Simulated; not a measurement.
Results of a calculation; reference values are marked as such.
Q: Sg4+, configuration [Hg] 5f14 6p5 6d2 7p1 (not the ground configuration). Level of theory: scalar-relativistic Kohn-Sham, TASK exchange with Perdew-Wang LDA correlation, spin-polarised, spherical densities, finite nucleus; open shells are filled with parallel spins first (spin-orbit coupling, left out, can overturn this in heavy ions); meta-GGA in the generalised Kohn-Sham scheme; Fermi nuclear charge, rms radius 5.97 fm (estimated from 0.836 A^(1/3) + 0.57 fm) (a radial shooting solver on a logarithmic mesh with Libxc functionals). Some entries of the table are withheld. Estimate them.

orbital,occ.,eigenvalue (eV),<1/r> (bohr^-1),<r> (bohr)
1s up,1,-165946.7,163.2,0.01087
1s down,1,-165946.6,163.2,0.01087
2s up,1,-32985.11,38.58,0.04559
2s down,1,-32984.95,38.58,0.04559
2p up,3,-25721.46,29.09,0.04467
2p down,3,-25721.28,29.09,0.04467
3s up,1,-8752.365,13.94,0.1184
3s down,1,-8752.300,13.94,0.1184
3p up,3,-6792.942,11.35,0.1263
3p down,3,-6792.872,11.35,0.1263
3d up,5,-5455.324,10.31,0.1160
3d down,5,-5455.214,10.31,0.1160
4s up,1,-2460.276,6.113,0.2532
4s down,1,-2460.131,6.113,0.2532
4p up,3,-1822.510,5.120,0.2797
4p down,3,-1822.360,5.120,0.2797
4d up,5,-1310.894,4.599,0.2887
4d down,5,-1310.716,4.600,0.2887
4f up,7,-813.4887,4.249,0.2763
4f down,7,-813.3195,4.249,0.2763
5s up,1,-637.3304,2.862,0.5072
5s down,1,-636.9593,2.861,0.5073
5p up,3,-428.5323,2.386,0.5809
5p down,3,-428.2357,2.386,0.5810
5d up,5,-246.7454,2.021,0.6633
5d down,5,-246.4136,2.022,0.6627
6s up,1,-143.2846,1.253,1.077
6s down,1,-141.7113,1.265,1.069
6p up,3,-90.0683,0.9824,1.329
6p down,2,-87.0177,1.003,1.305
5f up,7,-79.0961,1.533,0.8533
5f down,7,-78.1015,1.548,0.8424
6d up,2,-45.6708,0.7072,1.809
7p up,1,-30.6489,(1),2.957

A: 
(1) 7p up <1/r> (bohr^-1): 0.4304

The run behind this took 0.47 s of wall time on one thread (processor not recorded).
